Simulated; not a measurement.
Start from `C=[N][AlH][SiH3]` and change one atom or group to get `C=[N][AlH2]`.

PBE0-D4/def2-TZVP geometries, multiplicity 1. Each molecule was computed in one conformer, which needn't be the lowest.

```
                                                                                  property  `C=[N][AlH][SiH3]`
                                                         HOMO energy (PBE/def2-TZVPP) / eV               -5.64
                                          size of the dipole moment (B3LYP/def2-TZVPP) / D                1.67
ideal-gas entropy at 298 K and 1 bar (rigid rotor, harmonic PBE0-D4/def2-TZVP) / J/(mol·K)                 358
                                                       HOMO–LUMO gap (PBE/def2-TZVPP) / eV                3.47
                                                       HOMO energy (B3LYP/def2-TZVPP) / eV               -6.66
                                                   HOMO–LUMO gap (ωB97M-V/def2-TZVPP) / eV                9.62
```

**Question.** Give the same properties after the change, and the shifts. (An estimate is asked.)

**Answer.** Computed: 
```csv
property,`C=[N][AlH2]`,shift
HOMO energy (PBE/def2-TZVPP) / eV,-5.56,0.08
size of the dipole moment (B3LYP/def2-TZVPP) / D,1.44,-0.23
"ideal-gas entropy at 298 K and 1 bar (rigid rotor, harmonic PBE0-D4/def2-TZVP) / J/(mol·K)",279,-79
HOMO–LUMO gap (PBE/def2-TZVPP) / eV,3.46,-0.01
HOMO energy (B3LYP/def2-TZVPP) / eV,-6.58,0.08
HOMO–LUMO gap (ωB97M-V/def2-TZVPP) / eV,9.91,0.29
```

With PBE0 the HOMO rises by 0.08 eV and the LUMO rises by 0.27 eV, so the gap widens by about 0.19 eV. PBE moves the HOMO by 0.08 eV and ωB97M-V by 0.08 eV. The zero-point energy changes by -47.5 kJ/mol with -9 modes. Dipoles are sizes alone; their direction can turn. Modes under 60 cm⁻¹, often nearly free rotors, make the harmonic entropy too high.

B3LYP here is the variant with VWN-RPA as its local correlation; programs differ in this.

Positive LUMOs are unbound, so they and the gaps depend on the basis.

Wall-clock times of runs on species here (7 to 10 atoms): PBE0-D4/def2-TZVPP single point (2 runs), 1.7 to 2.9 s each; B97M-V/def2-TZVPP single point (2 runs), 6 to 9 s each; wB97M-V/def2-TZVPP single point (2 runs), 7 to 11 s each; PBE0-D4/def2-TZVP vibrational analysis (2 runs), 51 s to 2.1 min each; PBE0-D4/def2-TZVP relaxation (2 runs), 14 s to 3.9 min each. They ran on 2 threads of Arm Neoverse V1 or Intel Xeon 6975P-C. The hosts were shared, and the program was a development build.
